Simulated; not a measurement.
Gas-phase electronic energies from the program, PBE0-D4/def2-TZVP geometries. CBS: MP2 limit from def2 TZ/QZ plus the TZ coupled-cluster correction, frozen cores. DFT in def2-TZVPP. HSE06 is defined as in plane-wave codes. Elements past krypton have def2 core potentials. For Sn outer-core shells are correlated without core-valence functions, which leaves a few kJ/mol of doubt a bond.

Reaction (redistribution): `[AlH2][SiH2][SiH3]` + `C#[C][SnH2][Cl]` → `[AlH2][SiH]([SiH3])Cl` + `C#[C][SnH3]`

Question: Is it downhill or uphill in electronic energy at CCSD(T)/CBS, and by how much? (Estimate.)

Answer: the program gave: Uphill: ΔE = +0.09 eV.

Question: What do these levels give: r2SCAN-D4, r2SCANh-D4, ωB97X-V, ωB97M-V, BLYP, HSE06, LC-ωPBE, MP2/def2-SVP, CCSD/def2-SVP, MP2/def2-TZVPP, HF/def2-QZVPP, MP2/CBS(def2)? (Best estimate.)

Answer: Computed: r2SCAN-D4 0.06, r2SCANh-D4 0.06, ωB97X-V 0.05, ωB97M-V 0.03, BLYP 0.08, HSE06 0.06, LC-ωPBE 0.04, MP2/def2-SVP 0.15, CCSD/def2-SVP 0.15, MP2/def2-TZVPP 0.04, HF/def2-QZVPP 0.13, MP2/CBS(def2) 0.08 eV.

Largest T1 diagnostic among the species: 0.014.

Leaving LDA and LC-ωPBE aside and taking each functional with its dispersion term where it has one, the values, not all of them listed here, spread over 0.04 eV, from ωB97M-V to B2PLYP. LDA lies −0.08 eV from PBE without D4. At CCSD(T), def2-SVP lies +0.06 eV from the extrapolated value and def2-TZVPP −0.04 eV.

Wall times of runs on species here (7 to 10 atoms): CCSD(T)/def2-SVP single point (4 runs), 1.6 to 9.5 s each; r2SCANh-D4/def2-TZVPP single point (4 runs), 2.5 to 11 s each; wB97M-V/def2-TZVPP single point (4 runs), 5.5 to 24 s each; PBE0-D4/def2-TZVP vibrational analysis (3 runs), 55 s to 4.3 min each. They ran on 2 threads of Arm Neoverse V1 or Intel Xeon Platinum 8488C (where recorded). Some hosts were shared, and the program was a development build.
